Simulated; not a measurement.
Gas-phase electronic energies from the program, PBE0-D4/def2-TZVP geometries. CBS: MP2 limit from def2 TZ/QZ plus the TZ coupled-cluster correction, frozen cores. DFT in def2-TZVPP. B3LYP here is the variant with VWN-RPA as its local correlation; programs differ in this. Elements past krypton have def2 core potentials. For In outer-core shells are correlated without core-valence functions, which leaves a few kJ/mol of doubt a bond. One conformer a species, not always the lowest.

Reaction (ligand exchange at the Si–C bond): `O=C1OC1[SiH3]` + `[OH][In]([OH])[Cl]` → `[OH][In]([Cl])[O][SiH3]` + `O=C1CO1`

```
  level  ΔE (eV)
 PBE-D4    -0.88
ωB97M-V    -1.06
 B2PLYP    -1.08
  B3LYP    -1.05
```

Q: What does CCSD(T)/CBS give? (Best estimate.)

A: The calculation gave: -1.09 eV. The listed levels differ from it by 0.21, 0.03, 0.01, 0.04 eV.

Largest T1 diagnostic among the species: 0.017.

From PBE to PBE0 (25 % exact exchange), in def2-TZVPP and without D4, ΔE moves by −0.10 eV. In def2-TZVPP, CCSD(T) changes the Hartree–Fock value by +0.22 eV (the triples alone add +0.04 eV) and MP2 changes it by +0.21 eV.

CCSD(T)/CBS has its own doubt, a few kJ/mol and more with outer-core shells, so smaller differences from it don't rank the levels.

Wall times of runs on species here (6 to 9 atoms): PBE-D4/def2-TZVPP single point (4 runs), 1.1 to 4.6 s each; PBE0-D4/def2-TZVP vibrational analysis (3 runs), 37 s to 4.5 min each. They ran on 2 to 4 threads of various AMD EPYC, Arm Neoverse and Intel Xeon processors. The hosts were shared with other jobs. The program was a development build.
